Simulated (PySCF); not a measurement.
Structure problem from calculated spectra and properties.

Formula: C8H7N.

| Quantity | Value |
| --- | --- |
| 1H NMR | chemical shifts (computed TMS as zero) by class: 8.75 (1 H), 8.57 (1 H), 7.69 (1 H), 7.11 (1 H), 2.10 (3 H) ppm [GIAO CAM-B3LYP/pcSseg-1] |
| Valence photoelectron | vertical ionisation energy: 8.57 eV [ΔSCF PBE0/def2-SVPD] |
| Rotational structure | rotational constants A, B, C: 5.667, 0.829, 0.726 GHz [PBE0-D3(BJ)/def2-SVP] |
| 13C NMR | chemical shifts (computed TMS as zero) by class: 163.7 (1 C), 157.4 (1 C), 149.3 (1 C), 130.5 (1 C), 129.3 (1 C), 98.1 (1 C), 82.3 (1 C), 4.2 (1 C) ppm [GIAO CAM-B3LYP/pcSseg-1] |
| Couplings | largest of the computed one-bond spin–spin couplings (means over like bonds): 13C–1H +192.0, 13C–1H +187.9, 13C–1H +171.6, 13C–1H +170.6, 13C–1H +138.3 (×3) Hz [B3LYP/pcJ-1, spin–dipole term left out] |
| Polarisability | 106.0 au [PBE0/def2-SVPD] |
| Triplet | lowest triplet excitation (Tamm–Dancoff): 3.46 eV [TDA PBE0/def2-SVPD] |
| NMR, other nuclei | isotropic shieldings of nuclei other than C and H, by class: -103 (1 N) ppm [GIAO CAM-B3LYP/pcSseg-1] |
| UV, strongest line | among the 10 lowest singlet transitions: S4 at 5.17 eV (240 nm, f = 0.242) [TDDFT PBE0/def2-SVPD] |
| UV, first state | lowest singlet excitation: 4.58 eV (271 nm, f = 0.001) [TDDFT PBE0/def2-SVPD] |

Gas-phase values; electronic properties from PySCF, density fitting. Levels stand in brackets. Geometry: PBE0-D3(BJ)/def2-SVP; no solvent, vibrations or thermal averaging. Each NMR value is the plain mean over a class of atoms that symmetry, rotation or inversion makes alike.

Task: Propose a structure and show how it fits.

Result: Numbering: `[CH3:1][C:2]#[C:3][c:4]1[cH:5][cH:6][cH:7][n:8][cH:9]1`. Its formula, C8H7N, gives 6 degrees of unsaturation: 1 ring and 5 π bonds in the structure found (Kekulé form). 8 carbons fall into 8 classes; from least to most shielded: aromatic CH next to a ring nitrogen [C9] (163.7 ppm), aromatic CH next to a ring nitrogen [C7] (157.4 ppm), aromatic CH carbon [C5] (149.3 ppm), aromatic CH carbon [C6] (130.5 ppm), substituted aromatic carbon [C4] (129.3 ppm), alkyne carbon [C2] (98.1 ppm), alkyne carbon [C3] (82.3 ppm), propargylic carbon [C1] (4.2 ppm). Hydrogen classes from least to most shielded: 1 H on an aromatic CH next to a ring nitrogen, C9 (8.75 ppm), 1 H on an aromatic CH next to a ring nitrogen, C7 (8.57 ppm), 1 H on an aromatic CH carbon, C5 (7.69 ppm), 1 H on an aromatic CH carbon, C6 (7.11 ppm), 3 H on a propargylic carbon, C1 (2.10 ppm). The other shieldings belong to: -103 ppm, pyridine-type nitrogen [N8]. The couplings run between: +192.0 Hz, aromatic CH next to a ring nitrogen [C9] and its hydrogen; +187.9 Hz, aromatic CH next to a ring nitrogen [C7] and its hydrogen; +171.6 Hz, aromatic CH carbon [C5] and its hydrogen; +170.6 Hz, aromatic CH carbon [C6] and its hydrogen; +138.3 Hz, propargylic carbon [C1] and its hydrogen (with 2 like pairs). S1 is mainly HOMO−1→LUMO (weight 0.98); the largest Löwdin shares of the orbital it empties are 0.43 on the pyridine-type nitrogen, 0.11 on an alkyne carbon, 0.10 on an alkyne carbon and 0.09 on an aromatic CH next to a ring nitrogen, of the orbital it fills 0.18 on an aromatic CH next to a ring nitrogen, 0.16 on an aromatic CH carbon, 0.16 on the substituted aromatic carbon and 0.12 on the pyridine-type nitrogen. The first electron is taken from the HOMO, whose largest Löwdin shares are 0.23 on an alkyne carbon, 0.19 on an alkyne carbon, 0.12 on the substituted aromatic carbon and 0.12 on an aromatic CH next to a ring nitrogen. By its constants the optimised geometry is an asymmetric top. Structure: `CC#Cc1cccnc1`. Computed isomers that give other values at the same levels: `c1ccc2[nH]ccc2c1` (rotational constant A: 3.885 GHz; this holds for the one conformer computed); `C=C=C=Cn1cccc1` (rotational constant A: 6.025 GHz; this holds for the one conformer computed); `N#CC1=CC=CC12CC2` (rotational constant A: 2.477 GHz; this holds for the one conformer computed). The assignments are read from this structure; whether some other isomer fits the data as well wasn't checked.

Wall-clock times with 16 atoms in the input: CAM-B3LYP/pcSseg-1 NMR shielding, 29 s; B3LYP/pcJ-1 indirect spin-spin coupling, 48 s; PBE0-D3(BJ)/def2-SVP geometry optimisation (4 runs), 30 to 95 s each; TDDFT PBE0/def2-SVPD, 3.5 min. They ran on one thread (processor not recorded). Each time covers all that its run computed.
